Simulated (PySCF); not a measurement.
Constitutional and geometric isomers with formula C2H2ClF. Isolated molecules, 0 K electronic values unless said otherwise. Strings in code marks are SMILES.

The S1 excitation (TDA) from two functionals at the same geometries (PBE0-D4/def2-TZVP), both in PySCF: PBE-D3(BJ)/def2-TZVP and B3LYP-D3(BJ)/def2-TZVP. B3LYP has the VWN-RPA correlation part, as in Gaussian. Excitations are Tamm–Dancoff values on a coarser integration grid. The basis has no diffuse functions, so Rydberg states are missing or too high.

```csv
species,PBE-D3(BJ)/def2-TZVP (eV)
`C(=C)(F)Cl`,6.38
`F/C=C/Cl`,6.06
`C(/F)=C/Cl`,6.18
```

Task: What does B3LYP-D3(BJ)/def2-TZVP give for each?

Result: 
- `C(=C)(F)Cl`: 6.68
- `F/C=C/Cl`: 6.33
- `C(/F)=C/Cl`: 6.44
Over these rows, drawn at random from the members with no instability flagged (it was tested for open shells, ions and some series alone), PBE minus B3LYP-D3(BJ): mean -0.27 eV, from -0.30 eV to -0.26 eV.
